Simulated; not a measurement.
# Worked example: the barrier

An elementary step of C4H9AlCl2O, singlet (CH₃AlCl₂ ([CH3][Al]([Cl])[Cl]) + C₃H₆O (CC(C)=O) → C₄H₉AlCl₂O ([CH3][C]([CH3])([CH3])[O][Al]([Cl])[Cl]); bonds formed: C2–C6; dative contacts that become bonds: Al1–O5; bonds broken: Al1–C2). “Start” is the structure reached by relaxing down from the saddle towards the reactants; PBE0-D4/def2-TZVP structures. The saddle:

Al1  (-1.760, 0.463, -0.521)
C2  (-0.703, -1.287, -0.236)
Cl3  (-2.060, 0.782, -2.585)
Cl4  (-3.461, 0.351, 0.709)
O5  (-0.488, 1.526, 0.139)
C6  (0.403, 0.576, 0.214)
C7  (1.432, 0.544, -0.873)
C8  (0.826, 0.150, 1.581)
H9  (-0.951, -1.696, 0.744)
H10  (0.253, -1.676, -0.574)
H11  (-1.427, -1.695, -0.967)
H12  (0.966, 0.620, -1.856)
H13  (2.049, 1.438, -0.729)
H14  (2.074, -0.335, -0.820)
H15  (1.361, -0.798, 1.575)
H16  (-0.025, 0.110, 2.258)
H17  (1.511, 0.927, 1.941)
(Å)

Computed with an electronic-structure code (basis: def2-TZVPP and def2-QZVPP); correlated methods freeze the cores.

Energies in eV:

| quantity | saddle | start |
| --- | --- | --- |
| Hartree–Fock, triple zeta (X = 3) | -37899.27285 | -37900.73594 |
| Hartree–Fock, quadruple zeta (X = 4) | -37900.46023 | -37901.92241 |
| MP2 correlation, X = 3 | -37.75152 | -37.24996 |
| MP2 correlation, X = 4 | -40.70550 | -40.21066 |
| CCSD(T) correlation, X = 3 | -41.47238 | -41.01199 |

**Question.** Work out the barrier at the basis limit: extrapolate Hartree–Fock as E(X) = E∞ + A exp(−7.88 √X) and the MP2 correlation as E(X) = E∞ + B X^−2.97 (the exponents that Neese and Valeev fitted for def2-TZVPP and QZVPP), then add CCSD(T) − MP2 in triple zeta.

**Answer.** Each step is linear, so take the differences first (saddle − start): Hartree–Fock 1.46309 (X = 3) and 1.46218 (X = 4); MP2 correlation -0.50156 and -0.49484; CCSD(T) correlation -0.46039.
Two points give E∞ = E(4) + w [E(4) − E(3)], with w = 1/(exp(7.88 (2 − √3)) − 1) = 0.1377 for Hartree–Fock and w = 1/((4/3)^2.97 − 1) = 0.7407 for the correlation.
Hartree–Fock: 1.46218 + 0.1377 × (-0.00091) = 1.4621 eV.
MP2 correlation: -0.49484 + 0.7407 × 0.00672 = -0.4899 eV.
CCSD(T) − MP2: -0.46039 − (-0.50156) = 0.0412 eV.
Sum: 1.4621 + (-0.4899) + 0.0412 = 1.0134 eV, or 23.37 kcal/mol. Plain CCSD(T) in triple zeta gives 1.0027 eV, so the larger basis shifts the result by 0.0107 eV.

The T1 diagnostic stays at or below 0.013.

Labels in which every atom is bracketed show which atoms are joined, not bond orders.

For scale, one of the runs: CCSD(T)/def2-TZVPP, 407 basis functions, launched by `dft run in.yaml --threads 4 --pin off --events-out ev --progress --plain --max-ram 63488MiB --backend cuda --devices 0, --max-vram 37GiB`. Time: 33 s of wall clock on 4 CPU threads of an AMD EPYC 7R13 and a share of one NVIDIA H100; the host was shared. Peak host memory: 0.96 GiB.
